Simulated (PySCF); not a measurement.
Match the calculated data to a structure.

All candidates are CH10GeOSi2.

| technique | computed result |
| --- | --- |
| Rotational structure | rotational constants A, B, C: 2.090, 1.394, 0.912 GHz [PBE0-D3(BJ)/def2-SVP] |
| NMR, other nuclei | isotropic shieldings of nuclei other than C and H, by class: 324 (1 O), 389 (1 Si), 415 (1 Si), 1339 (1 Ge) ppm [GIAO B97-2/pcSseg-2] |
| UV, strongest line | among the 10 lowest singlet transitions: S6 at 8.25 eV (150 nm, f = 0.166) [TDDFT wB97X-D/def2-SVPD] |
| Triplet | lowest triplet excitation (Tamm–Dancoff): 6.75 eV [TDA wB97X-D/def2-SVPD] |
| XPS | Si2p3/2 106.7, Si2p3/2 107.2, C1s 290.1, O1s 537.2, Si1s 1846.4, Si1s 1847.1 eV [ΔSCF SCAN, pcX-2 on the ionised atom, pcseg-1 elsewhere, spin-free X2C, 2p3/2 from a spin–orbit splitting computed afterwards within the 2p shell] |
| 13C NMR | chemical shifts (computed TMS as zero) by class: -6.4 (1 C) ppm [GIAO B97-2/pcSseg-2] |
| 1H NMR | chemical shifts (computed TMS as zero) by class: 5.27 (2 H), 4.98 (3 H), 4.02 (3 H), 0.29 (2 H) ppm [GIAO B97-2/pcSseg-2] |
| UV, first state | lowest singlet excitation: 7.03 eV (176 nm, f = 0.001) [TDDFT wB97X-D/def2-SVPD] |
| Valence photoelectron | vertical ionisation energy: 10.22 eV [ΔSCF wB97X-D/def2-SVPD] |
| Dipole | 1.86 D [wB97X-D/def2-SVPD] |

The electronic properties come from PySCF, for the isolated species, density fitting. Levels stand in brackets. Isolated species at its PBE0-D3(BJ)/def2-SVP geometry (one conformer only). Relativistic effects, spin–orbit coupling among them, are left out (core-ionisation runs apart) although an element past zinc is present. Each NMR value is the plain mean over a class of atoms that symmetry, rotation or inversion makes alike.

Question: Which candidate is it?
A. `C[O][GeH2][SiH2][SiH3]`
B. `C[Si@@H]([GeH3])O[SiH3]`
C. `[SiH3][CH2][GeH2][O][SiH3]`

Answer: C. It is `[SiH3][CH2][GeH2][O][SiH3]`. Numbering: `[SiH3:1][CH2:2][GeH2:3][O:4][SiH3:5]`. The one carbon: sp3 carbon bound to silicon [C2] (-6.4 ppm). Hydrogen classes from least to most shielded: 2 H on a germanium bonded to C, O and 2 H, Ge3 (5.27 ppm), 3 H on an oxygen-bound silicon, Si5 (4.98 ppm), 3 H on an SiH3 silicon, Si1 (4.02 ppm), 2 H on an sp3 carbon bound to silicon, C2 (0.29 ppm, a mean of values up to 0.7 ppm apart in this geometry). The other shieldings belong to: 324 ppm, oxygen bonded to Ge and Si [O4]; 389 ppm, oxygen-bound silicon [Si5]; 415 ppm, SiH3 silicon [Si1]; 1339 ppm, germanium bonded to C, O and 2 H [Ge3]. The core levels belong to: Si2p3/2 106.7 eV, SiH3 silicon [Si1]; Si2p3/2 107.2 eV, oxygen-bound silicon [Si5]; C1s 290.1 eV, sp3 carbon bound to silicon [C2]; O1s 537.2 eV, oxygen bonded to Ge and Si [O4]; Si1s 1846.4 eV, SiH3 silicon [Si1]; Si1s 1847.1 eV, oxygen-bound silicon [Si5]. No core level of Ge was computed. The first electron is taken from the HOMO, whose largest Löwdin shares are 0.32 on the oxygen bonded to Ge and Si, 0.17 on the sp3 carbon bound to silicon, 0.11 on the germanium bonded to C, O and 2 H and 0.10 on the oxygen-bound silicon. The optimised geometry has point group C1 and is an asymmetric top. NMR values of atoms bound to Ge lack the spin–orbit term that these neighbours bring.

The others, at the same levels:
- `C[Si@@H]([GeH3])O[SiH3]` fails: its computed 13C shifts are 3.8 (1 C) ppm, core binding energies are Si2p3/2 107.0, Si2p3/2 107.5, C1s 290.2, O1s 537.7, Si1s 1846.9, Si1s 1847.4 eV and 1H shifts are 5.53 (1 H), 4.98 (3 H), 3.45 (3 H), 0.52 (3 H) ppm.
- `C[O][GeH2][SiH2][SiH3]` fails: its computed 13C shifts are 58.9 (1 C) ppm, core binding energies are Si2p3/2 106.3, Si2p3/2 106.6, C1s 292.1, O1s 537.4, Si1s 1846.0, Si1s 1846.3 eV and 1H shifts are 5.29 (2 H), 3.78 (3 H), 3.54 (3 H), 3.45 (2 H) ppm.

Each candidate is one conformer, not necessarily the lowest. The conformers computed, where there is a choice (atom-mapped SMILES and torsion angles):
- `[SiH3:1][CH2:2][GeH2:3][O:4][SiH3:5]`: Si1–C2–Ge3–O4 36°, C2–Ge3–O4–Si5 74°
- `[CH3:1][Si@@H:2]([GeH3:3])[O:4][SiH3:5]`: C1–Si2–O4–Si5 -96°
- `[CH3:1][O:2][GeH2:3][SiH2:4][SiH3:5]`: C1–O2–Ge3–Si4 64°, O2–Ge3–Si4–Si5 -55°

Run times: 8 timed runs behind this (inputs of 15 atoms) took 47 s to 3.2 min of wall time each (median 82 s), on one thread of Arm Neoverse N1 or Arm Neoverse V1. Of these: B97-2/pcSseg-2 NMR shielding (3 runs), 74 s to 2.3 min each; PBE0-D3(BJ)/def2-SVP geometry optimisation, 2.9 min; TDDFT wB97X-D/def2-SVPD, 3.2 min. Each time covers all that its run computed. The hosts were shared, so the times are rough.
